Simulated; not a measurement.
Reactions of F2H3InOSi (`[F][In]([F])[O][SiH3]`).

Calculated with an electronic-structure code (gas phase, PBE0-D4/def2-TZVP geometries, no zero-point term in ΔE). CCSD(T)/CBS is the MP2 limit (def2-TZVPP, def2-QZVPP) plus CCSD(T) − MP2 in def2-TZVPP, frozen cores. This one scheme is used for every species, atoms too. Functionals use def2-TZVPP. Open shells (•) are unrestricted, without spin–orbit coupling. Spin–orbit coupling would lower the free atoms: a little for F. Elements past krypton have def2 core potentials. For In outer-core shells are correlated without core-valence functions, so the limit isn't a true one: a few kJ/mol of doubt a bond, and 10 to 20 or more in all where bonds break to atoms. Each species was taken in one conformer, which may not be the lowest. Close contacts that the SMILES don't draw, and that count in the energies: F···In 2.52 Å in `[F][In]([F])[O]CC(F)(F)F`.

| reaction | ωB97X-V (eV) | B2PLYP (eV) | CCSD(T)/CBS(def2) (eV) |
| --- | --- | --- | --- |
| `[F][In]([F])[O][SiH3]` + H₂S → `[F][In]([F])[SH]` + silanol | -0.62 | -0.64 | -0.60 |
| `[F][In]([F])[O][SiH3]` + silanol → `[F][In]([O][SiH3])[O][SiH3]` + H–F | 0.14 | 0.15 | 0.00 |
| `[F][In]([F])[O][SiH3]` → F• + `[F][In][O][SiH3]`• | 4.62 | 4.46 | 4.72 |
| `[F][In]([F])[O][SiH3]` + `CO[SiH](O)O` → `CO[SiH](O)O[SiH3]` + `[OH][In]([F])[F]` | -0.08 | -0.08 | -0.06 |
| `[F][In]([F])[O][SiH3]` + CH₄ → `[CH3][In]([F])[O][SiH3]` + H–F | 0.51 | 0.49 | 0.38 |
| `[F][In]([F])[O][SiH3]` + NH₃ → `[NH2][In]([F])[F]` + silanol | 0.19 | 0.18 | 0.20 |
| `[F][In]([F])[O][SiH3]` + `OCC(F)(F)F` → `[F][In]([F])[O]CC(F)(F)F` + silanol | 0.04 | 0.08 | 0.02 |
| `[F][In]([F])[O][SiH3]` + `OC1[SiH2]S1` → `[SiH3]OC1[SiH2]S1` + `[OH][In]([F])[F]` | 0.16 | 0.18 | 0.18 |
| `[F][In]([F])[O][SiH3]` + CH₃OH → `C[O][In]([F])[F]` + silanol | 0.19 | 0.17 | 0.20 |

Largest T1 diagnostic: 0.019, for `[F][In][O][SiH3]`•.

Wall times of runs on species here (2 to 14 atoms): PBE0-D4/def2-TZVPP single point (20 runs), 0.15 to 9.5 s each on 2 to 4 threads, plus one NVIDIA H100 GPU for 3 of the runs; PBE0-D4/def2-TZVP vibrational analysis (17 runs), 1.2 s to 3.1 min each on 2 to 4 threads, plus one NVIDIA H100 GPU for 2 of the runs. They ran on various AMD EPYC and Arm Neoverse processors (where recorded). Some hosts and some GPUs were shared with other jobs. The program was a development build.
